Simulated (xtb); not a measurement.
xtb input (GFN1-xTB):

```bash
xtb mol.xyz --gfn 1 --sp --chrg -1 --uhf 1
```
mol.xyz:
```
2

Sn    -0.00000000    -0.00000000    -0.26145457
O      0.00000000     0.00000000     1.63409107
```

End of the output:

```
         :::::::::::::::::::::::::::::::::::::::::::::::::::::
         ::                     SUMMARY                     ::
         :::::::::::::::::::::::::::::::::::::::::::::::::::::
         :: total energy              -7.304513008846 Eh    ::
         :: gradient norm              0.019991738528 Eh/a0 ::
         :: HOMO-LUMO gap              0.000000000000 eV    ::
         ::.................................................::
         :: SCC energy                -7.309404844528 Eh    ::
         :: -> electrostatic           0.234388121909 Eh    ::
         :: repulsion energy           0.005135474400 Eh    ::
         :: dispersion energy         -0.000243638718 Eh    ::
         :: halogen bond corr.         0.000000000000 Eh    ::
         :: add. restraining           0.000000000000 Eh    ::
         :: total charge              -1.000000000000 e     ::
         :::::::::::::::::::::::::::::::::::::::::::::::::::::

           -------------------------------------------------
          |                Property Printout                |
           -------------------------------------------------

    * Orbital Energies and Occupations

         #    Occupation            Energy/Eh            Energy/eV
      -------------------------------------------------------------
         1        2.0000           -0.6015794             -16.3698
         2        2.0000           -0.3575155              -9.7285
         3        2.0000           -0.1599876              -4.3535
         4        2.0000           -0.1599876              -4.3535
         5        2.0000           -0.1424652              -3.8767
         6        0.5000            0.0104236               0.2836 (HOMO)
         7        0.5000            0.0104236               0.2836 (LUMO)
         8                          0.1196772               3.2566
         9                          0.2156670               5.8686
        10                          0.2156670               5.8686
        11                          0.2975401               8.0965
        12                          0.2975401               8.0965
        13                          0.7737902              21.0559
      -------------------------------------------------------------
                  HL-Gap            0.0000000 Eh            0.0000 eV
             Fermi-level           -0.0277986 Eh           -0.7564 eV

  Mulliken/CM5 charges         n(s)   n(p)   n(d)
     1Sn   -0.23738 -0.17891   1.974  1.952  0.311
     2O    -0.76262 -0.82109   1.758  5.005  0.000

Wiberg/Mayer (AO) data.
largest (>0.10) Wiberg bond orders for each atom

 ---------------------------------------------------------------------------
Note: The following floating-point exceptions are signalling: IEEE_DENORMAL
normal termination of xtb
     #   Z sym  total        # sym  WBO       # sym  WBO       # sym  WBO
 ---------------------------------------------------------------------------
     1  50 Sn   1.842 --     2 O    1.842
     2   8 O    1.842 --     1 Sn   1.842
 ---------------------------------------------------------------------------

Topologies differ in total number of bonds
Writing topology from bond orders to xtbtopo.mol

 dipole moment from electron density (au)
     X       Y       Z
   0.0000  -0.0000  -3.0401  total (Debye):    7.727

           -------------------------------------------------
          | TOTAL ENERGY               -7.304513008846 Eh   |
          | GRADIENT NORM               0.019991738528 Eh/α |
          | HOMO-LUMO GAP               0.000000000000 eV   |
           -------------------------------------------------

------------------------------------------------------------------------
------------------------------------------------------------------------
 total:
 SCF:
```
